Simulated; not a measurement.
Am LXXIV, 22 electrons, occupied as [Ar] 3d4. Calculated with a radial shooting solver on a logarithmic mesh with Libxc functionals: non-relativistic Kohn-Sham, PBE, spin-unpolarised, spherical densities, point nucleus; relativity is left out, which matters for an element this heavy.

Normalised radial functions P(r) = r R(r), r in bohr:

r,3s
0.001731,0.4634
0.001936,0.5078
0.002183,0.5585
0.002461,0.6121
0.002775,0.6683
0.003104,0.7225
0.0035,0.7815
0.003946,0.8403
0.004449,0.8972
0.004976,0.9469
0.00561,0.9939
0.006326,1.0314
0.007132,1.0556
0.008042,1.0624
0.008995,1.0486
0.01014,1.0074
0.01143,0.9336
0.01289,0.8223
0.01442,0.6807
0.01626,0.4860
0.01833,0.2466
0.02067,-0.0345
0.02312,-0.3275
0.02607,-0.6619
0.02939,-0.9979
0.03314,-1.3091
0.03706,-1.5485
0.04179,-1.7159
0.04712,-1.7549
0.05312,-1.6336
0.05942,-1.3574
0.067,-0.8850
0.07554,-0.2520
0.08517,0.4913
0.09603,1.2682
0.1074,1.9407
0.1211,2.5136
0.1365,2.8561
0.154,2.9253
0.1722,2.7489
0.1942,2.3542
0.2189,1.8367
0.2468,1.2989
0.2761,0.8546
0.3113,0.4882
0.3509,0.2455
0.3957,0.1072
0.4426,0.0429
0.499,0.0136
0.5626,0.0035
0.6344,0.0007
0.7096,0.0001
0.8,0.0000
0.902,0.0000

3s: eigenvalue -9682.0 eV, 2 radial nodes at r = 0.0204, 0.0788 bohr, <r> = 0.157 bohr, 90 % of the charge inside 0.227 bohr.

The calculation behind this took 0.05 s of wall time on one thread of Arm Neoverse V2. The host was shared with other jobs.
